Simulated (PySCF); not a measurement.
**Computed data sheet: (ClZn-mu-OMe)2, C2H6Cl2O2Zn2**

Compound: (ClZn-mu-OMe)2, C₂H₆Cl₂O₂Zn₂ (singlet state).
Bonds: Zn1–Cl2, Zn1–O3, Zn1–O7, O3–C4, O3–Zn5, Zn5–Cl6, Zn5–O7, O7–C8. Hydrogens: H9, H10, H11 on C4; H12, H13, H14 on C8.

PBE0-D3(BJ)/def2-SVP geometry optimisation, gas phase (PySCF):

```yaml
Rotational_constants_A_B_C: 1.780, 0.435, 0.351 GHz
```

From B3LYP/def2-SVPD ground state, ΔSCF and vertical TDDFT (core frozen in the response) (PySCF):

```yaml
Dipole_moment: 0.12 D
HOMO_energy: -8.16 eV
LUMO_energy: -1.73 eV
HOMO–LUMO_gap: 6.43 eV
Lowest_singlet_excitation: 5.48 eV (226 nm, f = 0.000)
Lowest_triplet_excitation_Tamm–Dancoff: 5.29 eV
Static_isotropic_polarisability: 104.6 au
Vertical_ionisation_energy: 9.94 eV
Vertical_electron_affinity: 0.26 eV
Electronic_spatial_extent_⟨r²⟩_about_the_centre_of_nuclear_charge: 2802 bohr²
```

**B3LYP/pcSseg-1 (pcSseg-2 on Zn) ground state and GIAO shieldings, non-relativistic (PySCF)**

```yaml
13C_chemical_shifts_computed_TMS_as_zero_by_class: 59.3 (C4/C8) ppm
1H_chemical_shifts_computed_TMS_as_zero_by_class: 3.96 (H9/H10/H11/H12/H13/H14) ppm
```

Monoisotopic mass (most abundant isotopes): 259.8328 u.

In wavenumbers S1 is 44200 cm⁻¹ (1 eV = 8065.54 cm⁻¹). The vertical singlet–triplet gap S1 − T1 is 0.19 eV (TDDFT singlet less Tamm–Dancoff triplet; S1: HOMO→LUMO, weight 0.96; T1: HOMO→LUMO, weight 0.93). No computed singlet falls in the visible range (750 to 380 nm, 1.65 to 3.26 eV); S1 lies 2.22 eV above its blue end. −ε(LUMO) is 1.73 eV against a ΔSCF electron affinity of 0.26 eV. The rotational constants make it an asymmetric top with κ = (2B − A − C)/(A − C) = -0.88, nearer the prolate limit (−1). The dipole matches unit charges of opposite sign 0.02 Å apart (1 e·Å = 4.8032 D). S1 lies 0.95 eV below the HOMO–LUMO gap; its leading configuration is HOMO→LUMO, weight 0.96. The polarisability is 15.50 Å³ as a volume (1 au = 0.148185 Å³), or 0.82 au for each of the 128 electrons.

For the TDDFT job (B3LYP/def2-SVPD), hardware: Arm Neoverse V1, one thread, shared host with 32 logical CPUs at a one-minute load of 18. Cost: 8.1 min wall (with the writing of density and orbital grids), 1.4 GiB resident at most.
